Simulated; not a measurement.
Sg I, 106 electrons, occupied as [Rn] 5f13 6d7 (not the ground configuration). Method: Dirac Kohn-Sham, PBE, spin-unpolarised, spherical densities, finite nucleus; open shells are shared between the two j in proportion to 2j + 1; Fermi nuclear charge, rms radius 5.97 fm (estimated from 0.836 A^(1/3) + 0.57 fm); computed with a radial shooting solver on a logarithmic mesh with Libxc functionals.

Unscreened Slater integrals over Kohn-Sham orbitals (cm^-1). Large and small components are both included.

F0(6d5/2,6d5/2): 81337
F2(6d5/2,6d5/2): 40729
F4(6d5/2,6d5/2): 26382
F0(6d5/2,6d3/2): 85616
F2(6d5/2,6d3/2): 42991
G2(6d5/2,6d3/2): 42760
G4(6d5/2,6d3/2): 27827
F0(6d5/2,5f7/2): 106730
F2(6d5/2,5f7/2): 27678
F4(6d5/2,5f7/2): 13212
G1(6d5/2,5f7/2): 10421
G3(6d5/2,5f7/2): 8674.4
G5(6d5/2,5f7/2): 6789.4
F0(6d5/2,5f5/2): 106990
F2(6d5/2,5f5/2): 26918
F4(6d5/2,5f5/2): 12656
G1(6d5/2,5f5/2): 9438.8
G3(6d5/2,5f5/2): 8042.7
G5(6d5/2,5f5/2): 6344.0
F0(6d3/2,6d3/2): 90572
F2(6d3/2,6d3/2): 46096
F0(6d3/2,5f7/2): 116690
F2(6d3/2,5f7/2): 33359
G3(6d3/2,5f7/2): 11454
G5(6d3/2,5f7/2): 8894.1
F0(6d3/2,5f5/2): 117030
F2(6d3/2,5f5/2): 32503
G1(6d3/2,5f5/2): 12864
G3(6d3/2,5f5/2): 10653
F0(5f7/2,5f7/2): 230790
F2(5f7/2,5f7/2): 116340
F4(5f7/2,5f7/2): 76910
F6(5f7/2,5f7/2): 56876
F0(5f7/2,5f5/2): 233740
F2(5f7/2,5f5/2): 117830
F4(5f7/2,5f5/2): 77922
G2(5f7/2,5f5/2): 117550
G4(5f7/2,5f5/2): 77767
G6(5f7/2,5f5/2): 57531
F0(5f5/2,5f5/2): 236820
F2(5f5/2,5f5/2): 119480
F4(5f5/2,5f5/2): 79076

The calculation behind this took 0.27 s on one thread (processor not recorded).
